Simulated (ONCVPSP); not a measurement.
# Scattering properties, ONCV potential for Pa

| Quantity | Value |
| --- | --- |
| Element | protactinium (Pa) |
| Generator | ONCVPSP 4.0.1 |
| Type | optimised norm-conserving Vanderbilt (ONCV) |
| Functional | LDA (Perdew-Zunger) |
| Relativity | scalar-relativistic |
| Frozen core | [Xe] 4f14 5d10 |
| Valence charge | 13 |
| Reference configuration | 5f2 6s2 6p6 6d1 7s2 |
| Partial waves | 6s+7s: rc 2.25 bohr, ncon 4, nbas 7, qcut 5.2 1/bohr, 3 projectors, debl 2.8 Ha; 6p: rc 2.75 bohr, ncon 3, nbas 8, qcut 5.5 1/bohr, 3 projectors, debl 2.8 Ha; 6d: rc 3.00 bohr, ncon 3, nbas 7, qcut 3.5 1/bohr, 2 projectors, debl 0.5 Ha; 5f: rc 2.00 bohr, ncon 5, nbas 9, qcut 13.9 1/bohr, 2 projectors, debl 3.3 Ha |
| Local potential | polynomial inside 1.85 bohr (lpopt 5, dvloc0 2 Ha) |
| Core correction | none |

The phase is arctan(r·R′/R) of the radial function R(r), unwrapped; energies in Ha, scanned from -3 to 5 Ha. A pole is an energy at which the radial function vanishes at the test radius. The pseudo phase is shifted by a multiple of π to meet the all-electron one at the reference energy, and phase errors are pseudo minus all-electron; the curves can meet again beyond the range given. Levels narrower than the energy grid can be missing from the lists of poles.

```json
{"channel": "s", "radius (bohr)": "2.29", "reference energy (Ha)": "-0.16", "poles, all-electron": "-1.35, 4.14", "poles, pseudo": "-1.35, 4.14", "unbroken range about the reference energy with phases within 0.05 rad": "the whole range", "phase error 1 Ha above the reference energy (rad)": "+0.000"}
{"channel": "p", "radius (bohr)": "2.79", "reference energy (Ha)": "-0.83", "poles, all-electron": "-0.60, 2.91", "poles, pseudo": "-0.60, 2.91", "unbroken range about the reference energy with phases within 0.05 rad": "the whole range", "phase error 1 Ha above the reference energy (rad)": "-0.001"}
{"channel": "d", "radius (bohr)": "3.05", "reference energy (Ha)": "-0.09", "poles, all-electron": "0.44, 3.42", "poles, pseudo": "0.44, 3.17", "unbroken range about the reference energy with phases within 0.05 rad": "below 1.5", "phase error 1 Ha above the reference energy (rad)": "-0.000"}
{"channel": "f", "radius (bohr)": "2.03", "reference energy (Ha)": "-0.09", "poles, all-electron": "0.37", "poles, pseudo": "0.37", "unbroken range about the reference energy with phases within 0.05 rad": "the whole range", "phase error 1 Ha above the reference energy (rad)": "+0.000"}
```

Phases in the d channel:

```csv
E (Ha),all-electron,pseudo
-2.98,1.410,1.409
-2.76,1.402,1.401
-2.54,1.392,1.392
-2.32,1.381,1.381
-2.10,1.368,1.368
-1.88,1.352,1.352
-1.66,1.332,1.332
-1.44,1.305,1.305
-1.22,1.267,1.267
-1.00,1.210,1.210
-0.78,1.112,1.112
-0.56,0.896,0.896
-0.34,0.226,0.226
-0.12,-0.919,-0.919
0.10,-1.344,-1.344
0.32,-1.511,-1.511
0.54,-1.612,-1.612
0.76,-1.698,-1.698
0.98,-1.798,-1.799
1.20,-1.964,-1.967
1.42,-2.381,-2.400
1.64,-3.513,-3.571
1.86,-4.201,-4.230
2.08,-4.423,-4.442
2.30,-4.526,-4.542
2.52,-4.587,-4.603
2.74,-4.628,-4.646
2.96,-4.660,-4.681
3.18,-4.686,-4.714
3.40,-4.710,-4.747
3.62,-4.732,-4.789
3.84,-4.755,-4.854
4.06,-4.780,-5.002
4.28,-4.810,-5.865
4.50,-4.850,-7.448
4.72,-4.911,-7.671
4.94,-5.025,-7.748
```

The ONCVPSP run behind this needed 6.3 s of wall time on one thread (processor not recorded).
